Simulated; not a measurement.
Dynamic dipole polarisability and lines of the protactinium ion Pa5+, [Rn]. Calculated with a radial shooting solver on a logarithmic mesh with Libxc functionals: scalar-relativistic Kohn-Sham, LB94 model potential, spin-polarised, spherical densities, finite nucleus; Fermi nuclear charge, rms radius of each element as measured or else 0.836 A^(1/3) + 0.57 fm. Time-dependent linear response with the Hartree and adiabatic LDA kernel, continuum included through the Sternheimer equations, no spin-orbit coupling, so fine structure and intercombination lines are absent. Lines are the poles of the dipole polarisability below minus the highest occupied eigenvalue, found on a grid refined at the orbital gaps; the lowest seven at most are given, and weak or close lines can be missed. The first line takes the name of the lowest orbital gap if no other gap lies below it; otherwise a line is named after a gap within 0.6 % of it, if that gap stands alone.

| photon energy (eV) | alpha (bohr^3) |
|---|---|
| 0 | 6.160 |
| 1.270 | 6.169 |
| 6.352 | 6.378 |
| 11.434 | 6.937 |
| 16.515 | 8.082 |
| 21.597 | 10.58 |
| 26.679 | 17.91 |
| 31.760 | 247.4 |
| 36.842 | -14.61 |
| 41.924 | -5.735 |
| 47.005 | -2.322 |
| 52.087 | -4.945 |
| 57.168 | -1.534 |
| 62.250 | -1.220 |
| 67.332 | -0.5417 |
| 72.413 | -0.1549 |

Lines (eV, oscillator strength): 32.073 (38.66 nm, unassigned), f = 6.74; 50.349 (24.62 nm, unassigned), f = 0.181; 50.934 (24.34 nm, unassigned), f = 0.353; 59.785 (20.74 nm, unassigned), f = 0.0210; 65.111 (19.04 nm, 6p-9d), f = 0.0473; 66.241 (18.72 nm, unassigned), f = 0.00519; 68.230 (18.17 nm, unassigned), f = 0.0261. Higher lines, where found, are left out when the end of the mesh affects them. Those listed give 82 % of the static polarisability (sum of f/w^2). Orbital energy gaps for comparison: 6p-6d 26.560 eV; 6p-7s 30.810 eV; 6p-7d 49.688 eV; 6p-8s 50.853 eV; 6p-8d 59.576 eV.

The run behind this took 17 s of wall time on one thread (processor not recorded).
